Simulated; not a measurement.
Starting geometry of a relaxation: [HfF4]+ (intended: bonds Hf1–F2, Hf1–F3, Hf1–F4, Hf1–F5), positions of Hf1 and F3 exchanged.

```xyz
5

Hf     0.8984    -1.1447     1.0942
F      1.1837     0.8543    -1.0880
F      0.0000     0.0000     0.0000
F     -1.1888    -0.9358    -1.0127
F     -0.8933     1.2262     1.0066
```
Charge +1, spin multiplicity 2.

Level of theory: B3LYP (VWN5)/def2-TZVP with def2 ECPs, unrestricted.

After 20 energy evaluations the energy has fallen by 337.0 kcal/mol and the intended bonds are there. Against the start: Newly counted as bonds: Hf1–F2 (2.97 → 2.02 Å), Hf1–F4 (2.97 → 1.86 Å), Hf1–F5 (2.97 → 1.86 Å). The end point (C2v): minimum.

Final geometry:
```xyz
5

Hf    -0.1481    -0.1485     0.2081
F      1.6180     0.3406    -0.6490
F     -0.1524     1.1041    -1.3796
F     -0.7883    -1.8734    -0.0557
F     -0.5291     0.5772     1.8763
```

At the end point <S²> = 0.76. Spin–orbit coupling is left out, which matters for heavy atoms. The multiplicity was held at 2; other spin states were not compared, and one may lie lower. Bonds are judged by distance (1.2 times the sum of covalent radii, 1.32 for bridging hydrogen, 1.5 where pieces are held stiffly; atoms across a flat four-ring of two O, N, S or halogen bridges, and doubly bridged s-block atoms, are not joined).
